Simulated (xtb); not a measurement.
xtb input (GFN1-xTB):

```bash
xtb mol.xyz --gfn 1 --sp --chrg -1 --uhf 0
```
mol.xyz:
```
5

F      0.09702274    -0.21372001    -0.65924507
F      1.90222738    -0.51284677     0.82747112
H      1.11828981    -0.37846213     0.19861246
F     -2.00182361     0.73223562    -0.15073984
H     -1.09512840     0.32744259    -0.35598838
```

Output:

```
           -------------------------------------------------
          |                Calculation Setup                |
           -------------------------------------------------

molecular fragmentation (1/2 indicates fragments):
12222
# atoms in fragment 1/2:     1     4
 fragment masses (1/2) :       19.00       40.01
CMA distance (Bohr)    :   1.959
constraining FC (au)   :  0.0500

           -------------------------------------------------
          |                 G F N 1 - x T B                 |
           -------------------------------------------------

        Reference                      10.1021/acs.jctc.7b00118
      * Hamiltonian:
        H0-scaling (s, p, d)           1.850000    2.250000    2.000000
        zeta-weighting                 0.000000
      * Dispersion:
        s8                             2.400000
        a1                             0.630000
        a2                             5.000000
        s9                             0.000000
      * Repulsion:
        kExp                           1.500000
        rExp                           1.000000
      * Coulomb:
        alpha                          2.000000
        third order                    atomic
        anisotropic                    false
      * Halogen bond correction:
        rad-scale                      1.300000
        damping                        0.440000

          ...................................................
          :                      SETUP                      :
          :.................................................:
          :  # basis functions                  16          :
          :  # atomic orbitals                  16          :
          :  # shells                           10          :
          :  # electrons                        24          :
          :  # halogen bonds                     0          :
          :  max. iterations                   250          :
          :  Hamiltonian                  GFN1-xTB          :
          :  restarted?                      false          :
          :  GBSA solvation                  false          :
          :  PC potential                    false          :
          :  electronic temp.          300.0000000     K    :
          :  accuracy                    1.0000000          :
          :  -> integral cutoff          0.2500000E+02      :
          :  -> integral neglect         0.1000000E-07      :
          :  -> SCF convergence          0.1000000E-05 Eh   :
          :  -> wf. convergence          0.2000000E-04 e    :
          :  Broyden damping             0.4000000          :
          :  net charge                         -1          :
          :  unpaired electrons                  0          :
          ...................................................

 iter      E             dE          RMSdq      gap      omega  full diag
   1    -16.7844536 -0.167845E+02  0.374E+00    9.82       0.0  T
   2    -16.7847691 -0.315422E-03  0.219E+00    9.62       1.0  T
   3    -16.7848605 -0.914919E-04  0.833E-02    9.41       1.0  T
   4    -16.7848632 -0.266233E-05  0.144E-02    9.43       3.1  T
   5    -16.7848633 -0.906686E-07  0.115E-03    9.44      38.9  T
   6    -16.7848633 -0.454934E-08  0.466E-05    9.44     959.3  T
   7    -16.7848633 -0.831335E-12  0.329E-06    9.44   13597.3  T

   *** convergence criteria satisfied after 7 iterations ***

         #    Occupation            Energy/Eh            Energy/eV
      -------------------------------------------------------------
         1        2.0000           -0.5704506             -15.5228
       ...           ...                  ...                  ...
         6        2.0000           -0.2805336              -7.6337
         7        2.0000           -0.2804663              -7.6319
         8        2.0000           -0.2803773              -7.6295
         9        2.0000           -0.2803501              -7.6287
        10        2.0000           -0.2442379              -6.6461
        11        2.0000           -0.2429017              -6.6097
        12        2.0000           -0.2399090              -6.5283 (HOMO)
        13                          0.1068516               2.9076 (LUMO)
        14                          0.1600112               4.3541
        15                          0.4800958              13.0641
        16                          0.5334775              14.5167
      -------------------------------------------------------------
                  HL-Gap            0.3467606 Eh            9.4358 eV
             Fermi-level           -0.0665287 Eh           -1.8103 eV

 SCC (total)                   0 d,  0 h,  0 min,  0.002 sec
 SCC setup                      ...        0 min,  0.000 sec (  2.524%)
 Dispersion                     ...        0 min,  0.000 sec (  1.215%)
 classical contributions        ...        0 min,  0.000 sec (  0.563%)
 integral evaluation            ...        0 min,  0.000 sec ( 21.970%)
 iterations                     ...        0 min,  0.001 sec ( 29.082%)
 molecular gradient             ...        0 min,  0.001 sec ( 38.732%)
 printout                       ...        0 min,  0.000 sec (  5.491%)

         :::::::::::::::::::::::::::::::::::::::::::::::::::::
         ::                     SUMMARY                     ::
         :::::::::::::::::::::::::::::::::::::::::::::::::::::
         :: total energy             -16.769138779602 Eh    ::
         :: gradient norm              0.017493341674 Eh/a0 ::
         :: HOMO-LUMO gap              9.435836358792 eV    ::
         ::.................................................::
         :: SCC energy               -16.784863307368 Eh    ::
         :: -> electrostatic           0.244547154593 Eh    ::
         :: repulsion energy           0.016150675999 Eh    ::
         :: dispersion energy         -0.000426148232 Eh    ::
         :: halogen bond corr.         0.000000000000 Eh    ::
         :: add. restraining           0.000000000000 Eh    ::
         :: total charge              -1.000000000000 e     ::
         :::::::::::::::::::::::::::::::::::::::::::::::::::::

           -------------------------------------------------
          |                Property Printout                |
           -------------------------------------------------

    * Orbital Energies and Occupations

         #    Occupation            Energy/Eh            Energy/eV
      -------------------------------------------------------------
         1        2.0000           -0.5704506             -15.5228
         2        2.0000           -0.5674561             -15.4413
         3        2.0000           -0.5145736             -14.0023
         4        2.0000           -0.3361342              -9.1467
         5        2.0000           -0.3201781              -8.7125
         6        2.0000           -0.2805336              -7.6337
         7        2.0000           -0.2804663              -7.6319
         8        2.0000           -0.2803773              -7.6295
         9        2.0000           -0.2803501              -7.6287
        10        2.0000           -0.2442379              -6.6461
        11        2.0000           -0.2429017              -6.6097
        12        2.0000           -0.2399090              -6.5283 (HOMO)
        13                          0.1068516               2.9076 (LUMO)
        14                          0.1600112               4.3541
        15                          0.4800958              13.0641
        16                          0.5334775              14.5167
      -------------------------------------------------------------
                  HL-Gap            0.3467606 Eh            9.4358 eV
             Fermi-level           -0.0665287 Eh           -1.8103 eV
Note: The following floating-point exceptions are signalling: IEEE_DENORMAL
normal termination of xtb

  Mulliken/CM5 charges         n(s)   n(p)   n(d)
     1F    -0.66271 -0.71072   1.910  5.753  0.000
     2F    -0.57202 -0.62649   1.874  5.698  0.000
     3H     0.40337  0.48184   0.597  0.000  0.000
     4F    -0.57202 -0.62649   1.874  5.698  0.000
     5H     0.40337  0.48184   0.597  0.000  0.000

Wiberg/Mayer (AO) data.
largest (>0.10) Wiberg bond orders for each atom

 ---------------------------------------------------------------------------
     #   Z sym  total        # sym  WBO       # sym  WBO       # sym  WBO
 ---------------------------------------------------------------------------
     1   9 F    0.620 --     5 H    0.244     3 H    0.244
     2   9 F    0.676 --     3 H    0.610
     3   1 H    0.854 --     2 F    0.610     1 F    0.244
     4   9 F    0.676 --     5 H    0.610
     5   1 H    0.854 --     4 F    0.610     1 F    0.244
 ---------------------------------------------------------------------------

Topologies differ in total number of bonds
Writing topology from bond orders to xtbtopo.mol

 dipole moment from electron density (au)
     X       Y       Z
   0.0158  -0.0348  -0.1073  total (Debye):    0.290

           -------------------------------------------------
          | TOTAL ENERGY              -16.769138779602 Eh   |
          | GRADIENT NORM               0.017493341674 Eh/α |
          | HOMO-LUMO GAP               9.435836358792 eV   |
           -------------------------------------------------

------------------------------------------------------------------------
------------------------------------------------------------------------
 total:
 SCF:
```

It need not be the lowest isomer of its formula.
